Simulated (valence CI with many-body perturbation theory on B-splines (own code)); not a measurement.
# Ra VI: electric-dipole lines

Computed by relativistic CI+MBPT: five valence electrons over a frozen Dirac-Fock core [Xe] 4f14 5d10, a basis of 11 s, 11 p, 10 d, 8 f, 5 g, 2 h functions for each j, with the one-electron correlation potential Σ1, the two-electron term Σ2, the three-electron term Σ3, Breit, model QED; selected CI, second order for the rest, scaled by the run's own slope (own B-spline code, finite nucleus).

With an open or low-lying f shell, different configurations can be misplaced against each other by up to about 5,000 cm⁻¹. No measured levels were compared; by estimate levels hold to about 250 cm⁻¹ or 0.2 % of their energy and the worst to 1 %, as in measured heavy ions of charge 2 to 7; those with d or f electrons hold less well. Among the levels kept, up to 2000 cm⁻¹ of a level comes from second order outside the variational space, and about a tenth of that is noise between levels of different J, which matters for small intervals. The list stops below the first excitations out of the core.

Lines 1 to 50 of 596 in falling wavelength, among levels below 44.402 eV, chosen from the strongest by gf and those to the six lowest levels. Wavelengths and rates use the calculated energies, so an error of 400 cm⁻¹ moves a line at 1449 nm by 5.8 % and its rate by three times that or more. Electric multipoles are in the length gauge, E1 and E2 with the static RPA response of the core. Weak lines are less certain than strong ones. Lines between different terms over intervals too small for the method are left out, as are lines whose strength nearly cancels. Where a level lies close to another of its J and parity, the split of strength between their lines is uncertain. The highest levels of a list are the least certain.

Levels are named by their leading jj configuration (3d3/2^4 stands for four electrons in 3d with j = 3/2), which in mixed levels can hold well under half, so a name can repeat and another be missing. Letters in brackets count levels of one name in rising energy.

```csv
λ vac (nm),Upper,Lower,A (s⁻¹),S (a.u.)
1449,(6s 6p1/2^2 6p3/2^2) J=5/2,(5f7/2 6s^2 6p1/2^2) J=7/2,2.26e+05,2.04e+00
1248,(5g7/2 6s^2 6p1/2^2) J=7/2,(5f5/2^2 6s^2 6p1/2) J=9/2,3.52e+05,2.70e+00
1100,(6s^2 6p1/2 6p3/2 6d5/2) J=3/2 [a],(5f7/2 6s^2 6p1/2 6p3/2) J=5/2 [a],7.06e+05,1.85e+00
1094,(6s^2 6p1/2^2 7d5/2) J=5/2,(6s^2 6p1/2 6p3/2 7p3/2) J=7/2,1.37e+06,5.32e+00
1011,(6s^2 6p1/2^2 6d3/2) J=3/2,(5f5/2 6s^2 6p1/2^2) J=5/2,1.70e+06,3.46e+00
968.5,(6s 6p1/2^2 6p3/2 6d3/2) J=3/2 [b],(5f5/2 6s 6p1/2^2 6p3/2) J=5/2 [b],1.01e+06,1.81e+00
933.7,(6s^2 6p1/2 6p3/2 6d3/2) J=1/2 [a],(5f5/2 6s^2 6p1/2 6p3/2) J=3/2 [a],1.95e+06,1.57e+00
933.0,(6s^2 6p1/2 6p3/2 6d5/2) J=5/2 [a],(5f7/2 6s^2 6p1/2 6p3/2) J=7/2 [b],8.99e+05,2.16e+00
860.3,(6s 6p1/2^2 6p3/2 6d5/2) J=7/2,(5f7/2 6s 6p1/2^2 6p3/2) J=9/2 [b],4.52e+05,1.14e+00
819.7,(6s^2 6p1/2^2 8p1/2) J=1/2,(5f7/2 6s 6p1/2^2 6p3/2) J=3/2,2.29e+06,1.24e+00
775.9,(6s 6p1/2^2 6p3/2^2) J=5/2,(5f5/2 6s^2 6p1/2^2) J=5/2,6.37e+04,8.82e-02
722.9,(5f5/2 6s 6p1/2^2 6p3/2) J=7/2 [b],(6s^2 6p1/2^2 6f5/2) J=5/2,1.10e+06,1.65e+00
713.4,(6s^2 6p1/2 6p3/2 6d3/2) J=3/2 [a],(5f5/2 6s^2 6p1/2 6p3/2) J=5/2 [a],2.85e+06,2.04e+00
667.1,(6s^2 6p1/2 6p3/2 6d3/2) J=5/2 [a],(5f5/2 6s^2 6p1/2 6p3/2) J=7/2 [a],4.34e+06,3.82e+00
667.0,(6s^2 6p1/2 6p3/2 6d5/2) J=7/2 [a],(5f7/2 6s^2 6p1/2 6p3/2) J=9/2 [b],3.96e+06,4.64e+00
651.6,(6s 6p1/2^2 6p3/2 6d3/2) J=1/2 [a],(5f5/2 6s 6p1/2^2 6p3/2) J=1/2,3.58e+06,9.78e-01
646.5,(6s^2 6p1/2 6p3/2 6d5/2) J=9/2,(5f7/2 6s^2 6p1/2 6p3/2) J=11/2,5.77e+06,7.70e+00
646.4,(6s^2 6p1/2 6p3/2 6d3/2) J=7/2,(5f7/2 6s^2 6p1/2 6p3/2) J=9/2 [a],4.79e+06,5.11e+00
618.2,(6s 6p1/2^2 6p3/2 6d3/2) J=3/2 [a],(5f5/2 6s 6p1/2^2 6p3/2) J=3/2 [a],2.71e+06,1.26e+00
617.6,(6s^2 6p3/2^2 6d5/2) J=5/2 [a],(5f7/2 6s^2 6p3/2^2) J=7/2 [b],3.98e+06,2.78e+00
609.0,(6s 6p1/2^2 6p3/2 6d3/2) J=5/2,(5f5/2 6s 6p1/2^2 6p3/2) J=5/2 [a],1.84e+06,1.23e+00
578.2,(6s 6p1/2^2 6p3/2 6d5/2) J=3/2,(6s^2 6p1/2^2 7d5/2) J=5/2,2.03e+06,7.75e-01
572.4,(6s^2 6p1/2 6p3/2 6d5/2) J=7/2 [a],(5f7/2 6s^2 6p1/2 6p3/2) J=9/2 [a],1.30e+06,9.61e-01
571.1,(6s 6p1/2^2 6p3/2 6d3/2) J=3/2 [a],(5f5/2 6s 6p1/2^2 6p3/2) J=5/2 [a],4.41e+06,1.62e+00
565.6,(6s 6p1/2^2 6p3/2 6d3/2) J=5/2,(5f5/2 6s 6p1/2^2 6p3/2) J=7/2 [a],6.24e+06,3.34e+00
554.6,(6s^2 6p3/2^2 6d5/2) J=9/2,(5f7/2 6s^2 6p3/2^2) J=11/2,8.35e+06,7.03e+00
545.4,(6s^2 6p3/2^2 6d5/2) J=7/2,(5f5/2 6s^2 6p3/2^2) J=7/2,1.58e+06,1.01e+00
545.0,(6s 6p1/2^2 6p3/2 6d3/2) J=7/2,(5f7/2 6s 6p1/2^2 6p3/2) J=9/2 [a],8.26e+06,5.28e+00
542.3,(6s^2 6p1/2 6p3/2 6d5/2) J=5/2 [a],(5f7/2 6s^2 6p1/2 6p3/2) J=7/2 [a],2.42e+06,1.15e+00
530.3,(6s^2 6p3/2^2 6d5/2) J=7/2,(5f7/2 6s^2 6p3/2^2) J=9/2,8.47e+06,4.99e+00
527.2,(6s 6p1/2^2 6p3/2 6d5/2) J=3/2,(5f7/2 6s 6p1/2^2 6p3/2) J=5/2 [a],7.42e+06,2.15e+00
518.0,(6s 6p1/2^2 6p3/2 6d3/2) J=7/2,(5f5/2 6s 6p1/2^2 6p3/2) J=7/2 [a],2.79e+06,1.53e+00
508.2,(6s^2 6p1/2^2 8p1/2) J=1/2,(6s^2 6p1/2^2 8s) J=1/2,1.25e+08,1.62e+01
506.9,(5f7/2 6s 6p1/2^2 6p3/2) J=9/2 [b],(6s^2 6p1/2^2 6f7/2) J=7/2,2.32e+06,1.49e+00
489.6,(6s^2 6p3/2^2 6d3/2) J=7/2,(5f5/2 6s^2 6p3/2^2) J=9/2,9.24e+06,4.28e+00
479.2,(6s^2 6p3/2^2 6d5/2) J=9/2,(5f7/2 6s^2 6p3/2^2) J=9/2,1.40e+06,7.59e-01
478.8,(6s 6p1/2^2 6p3/2 6d5/2) J=9/2,(5f7/2 6s 6p1/2^2 6p3/2) J=11/2,1.50e+07,8.12e+00
477.2,(6s^2 6p3/2^2 6d3/2) J=3/2 [b],(5f5/2 6s^2 6p3/2^2) J=5/2 [b],9.62e+06,2.06e+00
475.4,(6s^2 6p1/2 6p3/2 6d5/2) J=9/2,(5f7/2 6s^2 6p1/2 6p3/2) J=9/2 [b],1.60e+06,8.46e-01
462.5,(6s 6p1/2^2 6p3/2 6d5/2) J=7/2,(5f5/2 6s 6p1/2^2 6p3/2) J=9/2,6.84e+06,2.67e+00
453.8,(5f5/2 5f7/2 6s^2 6p1/2) J=5/2 [a],(5f5/2 6s 6p1/2^2 6p3/2) J=7/2 [b],5.40e+06,1.49e+00
450.8,(6s^2 6p1/2 6p3/2 6d5/2) J=7/2 [b],(5f7/2 6s^2 6p1/2 6p3/2) J=9/2 [c],1.27e+07,4.60e+00
445.3,(6s^2 6p1/2 6p3/2 6d5/2) J=5/2 [b],(5f5/2 6s^2 6p1/2 6p3/2) J=7/2 [b],9.77e+06,2.55e+00
444.9,(6s^2 6p1/2^2 6d5/2) J=5/2,(5f7/2 6s^2 6p1/2^2) J=7/2,1.15e+07,3.00e+00
443.2,(6s 6p1/2^2 6p3/2 6d5/2) J=5/2,(5f7/2 6s 6p1/2^2 6p3/2) J=7/2 [a],1.45e+07,3.74e+00
438.4,(6s^2 6p1/2 6p3/2 6d5/2) J=3/2 [b],(5f7/2 6s^2 6p1/2 6p3/2) J=5/2 [b],6.37e+06,1.06e+00
430.1,(6s^2 6p3/2^2 6d5/2) J=5/2 [a],(5f7/2 6s^2 6p3/2^2) J=7/2 [a],4.18e+06,9.85e-01
425.3,(6s^2 6p1/2 6p3/2 6d3/2) J=3/2 [b],(5f5/2 6s^2 6p1/2 6p3/2) J=5/2 [b],4.80e+06,7.29e-01
424.9,(5f5/2 5f7/2 6s^2 6p1/2) J=5/2 [b],(5f5/2 6s 6p1/2^2 6p3/2) J=7/2 [b],3.51e+06,7.96e-01
417.7,(6s 6p1/2^2 6p3/2 6d5/2) J=9/2,(5f7/2 6s 6p1/2^2 6p3/2) J=9/2 [a],3.19e+06,1.15e+00
```

Time and hardware: the calculation behind this took 15 min of wall time on one thread of Intel Xeon at 2.3 GHz. The host was shared with other jobs.
